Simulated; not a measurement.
Pu4+, 90 electrons, occupied as [Rn] 5f3 7s1 (not the ground configuration). All-electron calculation, scalar-relativistic Kohn-Sham, LDA (Slater exchange, Perdew-Wang correlation), spin-polarised, spherical densities, finite nucleus; open shells are filled with parallel spins first (spin-orbit coupling, left out, can overturn this in heavy ions); Fermi nuclear charge, rms radius 5.8948 fm. Program: a radial shooting solver on a logarithmic mesh with Libxc functionals.

Unscreened Slater integrals over Kohn-Sham orbitals (hartree). They are taken over the spin-up orbitals. Empty in this configuration: 6d.

| integral | value |
|---|---|
| F0(7s,7s) | 0.31482 |
| F0(7s,5f) | 0.39094 |
| G3(7s,5f) | 0.028252 |
| F0(7s,6p) | 0.37291 |
| G1(7s,6p) | 0.043492 |
| F0(7s,6s) | 0.38372 |
| G0(7s,6s) | 0.020867 |
| F0(7s,6d) | 0.34860 |
| G2(7s,6d) | 0.11496 |
| F0(5f,5f) | 0.76701 |
| F2(5f,5f) | 0.38790 |
| F4(5f,5f) | 0.25498 |
| F6(5f,5f) | 0.18773 |
| F0(5f,6p) | 0.62133 |
| F2(5f,6p) | 0.28211 |
| G2(5f,6p) | 0.18198 |
| G4(5f,6p) | 0.13679 |
| F0(5f,6s) | 0.70058 |
| G3(5f,6s) | 0.22303 |
| F0(5f,6d) | 0.49537 |
| F2(5f,6d) | 0.17962 |
| F4(5f,6d) | 0.098696 |
| G1(5f,6d) | 0.093188 |
| G3(5f,6d) | 0.075444 |
| G5(5f,6d) | 0.058646 |
| F0(6p,6p) | 0.55335 |
| F2(6p,6p) | 0.30436 |
| F0(6p,6s) | 0.59776 |
| G1(6p,6s) | 0.37644 |
| F0(6p,6d) | 0.46370 |
| F2(6p,6d) | 0.23282 |
| G1(6p,6d) | 0.25911 |
| G3(6p,6d) | 0.16499 |
| F0(6s,6s) | 0.66141 |
| F0(6s,6d) | 0.48466 |
| G2(6s,6d) | 0.13589 |
| F0(6d,6d) | 0.41263 |
| F2(6d,6d) | 0.22520 |
| F4(6d,6d) | 0.15340 |

Derived for the open shells (J is the average intra-shell exchange parameter used in DFT+U). 5f: F4/F2 = 0.657, F6/F2 = 0.484, J = (286 F2 + 195 F4 + 250 F6)/6435 = 0.03226 hartree.

Cost: the calculation behind this took 0.31 s on one thread (processor not recorded).
